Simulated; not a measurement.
Cost and result up the ladder for the cluster B8C2 (10 atoms). Total charge 0; singlet. Geometry: PBE0-D4/def2-SVP.

Cartesian coordinates in Å:
```
B 0.467 -0.503 -0.164
B -1.907 2.202 0.614
B -1.651 0.718 0.972
B -0.022 -1.939 0.731
B 1.243 -2.066 -0.168
B -0.969 -0.759 1.004
B 1.903 -0.971 -1.067
B 1.413 0.516 -1.248
C -0.777 1.717 -0.052
C 0.299 1.084 -0.623
```

The program on 4 threads of Arm Neoverse V1 on a shared host. Times are rough, and most runs start from the orbitals of an earlier one. No level here is sound enough to serve as a yardstick. Binding counts from free atoms at the same level (B doublet, C triplet; other spins of the atoms weren't run), without zero-point energy or a counterpoise term.

HSE06 is defined as in plane-wave codes, on full-range PBE exchange. Correlated methods freeze 10 core orbitals. The rows differ in basis, and correlated rows in double-zeta sets carry the largest basis error. Another isomer (singlet) lies 1.14 eV lower at PBE0-D4/def2-TZVP; other spin states weren't run for this one.

Correlated methods converge slowly with the basis, most of all in double-zeta sets.

```csv
level,functions,wall time,binding energy per atom (eV),remarks
LDA (SPW92)/def2-TZVP,310,2.3 s,6.00,restricted SCF unstable in HF
PBE-D4/def2-TZVP (with forces),310,4.6 s,5.36,restricted SCF unstable in HF
PBE0-D4/def2-TZVP,310,6 s,5.18,restricted SCF unstable in HF
HSE06-D4/def2-TZVP,310,6.5 s,5.19,restricted SCF unstable in HF
r2SCAN-D4/def2-TZVP,310,7.5 s,5.17,restricted SCF unstable in HF
CCSD(T)/def2-SVP,140,19 s,4.73,"large T1 (0.021), restricted SCF unstable"
```
